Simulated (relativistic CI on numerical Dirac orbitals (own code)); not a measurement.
## Am LXXIII: sensitivity of the levels to the model

Base calculation: Dirac-Coulomb-Breit CI, orbitals from a KLI potential per configuration, model QED (radiative potential, 1s self-energy scaled to tabulated hydrogen-like ionisation energies), unscaled Slater integrals.

Configurations in the expansion (outside the closed core [Ne]): 3s²3p⁶3d⁵, 3s²3p⁵3d⁶, 3s²3p⁴3d⁷, 3s3p⁶3d⁶, 3p⁶3d⁷, 3s3p⁵3d⁷, 3s²3p⁶3d⁴4s, 3s²3p⁶3d⁴4p, 3s²3p⁴3d⁶4s, 3s²3p⁶3d⁴4d, 3s²3p⁴3d⁶4p, 3s²3p⁵3d⁵4s, 3s²3p⁶3d⁴4f, 3s²3p⁵3d⁵4p, 3s3p⁵3d⁶4s, 3s²3p⁶3d³4s², 3s3p⁵3d⁶4p, 3s²3p⁶3d³4s4p, 3s3p⁶3d⁵4s, 3s²3p⁵3d⁴4s². Levels of other configurations are missing.

Variants: (1) configuration mixing switched off. Shifts of the energy above 3s²3p⁶3d⁵ ²D5/2, in eV, for the lowest level and the first level of each name with at least 55 % of one term (blank where a level changes its place among those of its configuration and J or its character, or is not in the variant):

| Level | Base | Δ(1) |
| --- | --- | --- |
| 3s²3p⁶3d⁵ ²D5/2 | 0.000 | 0.000 |
| 3s²3p⁶3d⁵ ²D3/2 | 278.791 | +0.727 |
| 3s²3p⁶3d⁵ ⁴G9/2 | 456.060 | -2.062 |
| 3s²3p⁶3d⁵ ²I13/2 | 458.506 | -2.899 |
| 3s²3p⁶3d⁵ ⁴D1/2 | 465.571 | -1.084 |
| 3s²3p⁶3d⁵ ²G7/2 | 477.180 | -1.278 |
| 3s²3p⁶3d⁵ ⁴F5/2 | 481.642 | -0.624 |
| 3s²3p⁶3d⁵ ²P3/2 | 524.980 | +0.293 |
| 3s²3p⁵3d⁶ ⁴H°13/2 | 886.386 | -3.545 |
| 3s²3p⁵3d⁶ ⁴I°15/2 | 896.524 | -3.774 |

At this charge energies of transitions that change n are usually good to better than 1 %, and those within a shell (Δn = 0) to a few per cent.

Ionisation energy from one configuration of each of the two ions, the ground ones as tabulated or assumed: base 8946.8 eV. The NIST ASD value (theoretical) is 8950 ± 70 eV.

LS names give the leading component of a level, which can be under half, so a name can repeat, a term be missing and a line seem to break the LS rules.

Time and hardware: of two timed runs behind this, the shorter took 19 s of wall time and the longer 20 s, on one thread (processor not recorded).
